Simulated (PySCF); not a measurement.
These 3 structures share the formula C4H6OSi. The calculation used PBE0-D3(BJ)/def2-SVP geometry optimisation, gas phase in PySCF. Energies are electronic, without zero-point or thermal terms, for one conformer each. No frequencies were run at this level. Point groups hold within 0.08 Å.

Task: Order them by energy at this level, lowest first, and give relative energies in kcal/mol.
A. `O=CC#CC[SiH3]`
B. `[SiH3]C1=CC=CO1`
C. `O=C1C=CC[SiH2]1`

Result: C (0.0), B (0.5), A (39.2).

As drawn, the lowest has a C=C bond outside aromatic rings, which the highest lacks; the highest has a C≡C bond, which the lowest lacks. Neighbours under 2.5 kcal/mol apart (O=C1C=CC[SiH2]1 and [SiH3]c1ccco1) can change places with a better method, another conformer or zero-point energy.

```tsv
SMILES	E (Eh)	E rel (kcal/mol)	dipole (D)	point group	A, B, C (MHz)
O=C1C=CC[SiH2]1	-520.08148	0.0	3.65	–	4430, 3023, 1857
[SiH3]c1ccco1	-520.08069	0.5	1.01	Cs	8424, 1983, 1636
O=CC#CC[SiH3]	-520.01902	39.2	3.90	C1	9895, 976.4, 930.8
```

Timing: 3 timed runs behind this (PBE0-D3(BJ)/def2-SVP geometry optimisation; inputs of 12 atoms) needed 46 to 64 s of wall time each, on one thread of Arm Neoverse N1 or Arm Neoverse V1 (where recorded). Some hosts were shared with other jobs.
